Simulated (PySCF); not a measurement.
## ThSe: from constants to spectrum

RHF-CCSD(T) constants of ThSe, singlet, about 0.2 electrons in the 5f shell (Mulliken) (PySCF, spin-free X2C with a Gaussian nucleus, basis sets Th ANO-RCC-VDZP, Se ANO-RCC-VDZP; masses 232.0380 and 79.9165 u):

- ωe: 302.7 cm⁻¹
- ωexe: 0.428 cm⁻¹
- Be: 0.044547 cm⁻¹
- αe: 8.44e-05 cm⁻¹
- De to Th (6d2 7s2) + Se: 5.54 eV

Task: What force constant and bond length do these constants imply?

Result: Reduced mass μred = 59.444 u; k = 5.8918×10⁻⁷·μred·ωe² (u, cm⁻¹, mdyn/Å) = 3.21 mdyn/Å; Re = √(16.8576/(μred·Be)) (u, cm⁻¹, Å) = 2.523 Å.

Task: Estimate the centrifugal constant D from the Kratzer relation and find the Dunham coefficient a1.

Result: D = 4Be³/ωe² = 3.86e-09 cm⁻¹; a1 = −1 − αeωe/(6Be²) = -3.15.

Correlated steps freeze 43 core orbitals. Correlated levels converge slowly with the basis: in double zeta they bind strong bonds too weakly, by up to about 1 eV, and carry superposition errors of some tenths. These are scalar-relativistic numbers at best; spin–orbit coupling would shift them, the dissociation energy most. Where the molecule has an RHF reference, its open-shell atoms are computed with UHF. The CCSD T1 diagnostic is raised, a sign that a single reference may not be enough here.
